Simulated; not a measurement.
Values are calculated unless marked as measured or tabulated.
Pa I, configuration [Rn] 5f2 6d1 7s2 (the NIST ground configuration). Code: a radial shooting solver on a logarithmic mesh with Libxc functionals. Model: scalar-relativistic Kohn-Sham, PBE, spin-polarised, spherical densities, finite nucleus; open shells are filled with parallel spins first (spin-orbit coupling, left out, can overturn this in heavy ions); Fermi nuclear charge, rms radius 5.6995 fm; hard spherical wall at 1.5 bohr.

Normalised radial functions P(r) = r R(r), r in bohr:

r         6p down  6d down  7s down
0.001698   0.0120   0.0001   0.2045
0.001929   0.0147   0.0002   0.2190
0.002193   0.0180   0.0003   0.2334
0.002472   0.0217   0.0003   0.2468
0.00281    0.0265   0.0005   0.2604
0.003194   0.0324   0.0007   0.2730
0.003601   0.0390   0.0009   0.2833
0.004093   0.0475   0.0013   0.2921
0.004652   0.0577   0.0018   0.2978
0.005287   0.0698   0.0026   0.2995
0.005961   0.0833   0.0035   0.2964
0.006775   0.1002   0.0049   0.2872
0.0077     0.1198   0.0068   0.2707
0.008682   0.1411   0.0092   0.2473
0.009867   0.1668   0.0128   0.2131
0.01121    0.1957   0.0176   0.1683
0.01264    0.2254   0.0238   0.1164
0.01437    0.2593   0.0325   0.0504
0.01633    0.2944   0.0441  -0.0254
0.01856    0.3291   0.0594  -0.1088
0.02093    0.3590   0.0781  -0.1906
0.02379    0.3853   0.1035  -0.2764
0.02704    0.4016   0.1357  -0.3538
0.03048    0.4038   0.1730  -0.4107
0.03465    0.3872   0.2208  -0.4452
0.03938    0.3460   0.2772  -0.4427
0.0444     0.2816   0.3371  -0.3989
0.05046    0.1835   0.4060  -0.3032
0.05735    0.0567   0.4760  -0.1578
0.06518   -0.0921   0.5403   0.0278
0.0735    -0.2401   0.5869   0.2203
0.08353   -0.3886   0.6110   0.4165
0.09494   -0.5031   0.5956   0.5655
0.107     -0.5554   0.5342   0.6263
0.1217    -0.5296   0.4099   0.5755
0.1383    -0.4058   0.2232   0.3917
0.1559    -0.2033  -0.0004   0.1129
0.1772     0.0797  -0.2686  -0.2483
0.2014     0.3830  -0.5309  -0.5909
0.2289     0.6383  -0.7388  -0.8118
0.2581     0.7695  -0.8386  -0.8259
0.2933     0.7398  -0.8024  -0.5912
0.3334     0.5137  -0.5985  -0.1289
0.3759     0.1481  -0.2658   0.4046
0.4272    -0.3295   0.1907   0.8968
0.4855    -0.7797   0.6638   1.1002
0.5474    -1.0569   1.0184   0.8922
0.6222    -1.0896   1.1850   0.2487
0.7071    -0.7961   1.0390  -0.6015
0.8037    -0.2110   0.5525  -1.2137
0.9062     0.4763  -0.1380  -1.1425
1.03       1.1247  -0.9034  -0.2310
1.171      1.3795  -1.3276   0.9764
1.32       1.0154  -1.0563   1.2633
1.5        0.0000  0.0000   0.0000

6p down: eigenvalue 275.11 eV, 4 radial nodes at r = 0.0603, 0.171, 0.392, 0.835 bohr, <r> = 0.925 bohr, 90 % of the charge inside 1.29 bohr. 6d down (empty): eigenvalue 371.53 eV, 3 radial nodes at r = 0.156, 0.406, 0.886 bohr, <r> = 0.894 bohr, 90 % of the charge inside 1.30 bohr. 7s down: eigenvalue 645.09 eV, 6 radial nodes at r = 0.0157, 0.0640, 0.162, 0.343, 0.646, 1.05 bohr, <r> = 0.892 bohr, 90 % of the charge inside 1.33 bohr.

The run behind this took 0.33 s of wall time on one thread (processor not recorded).
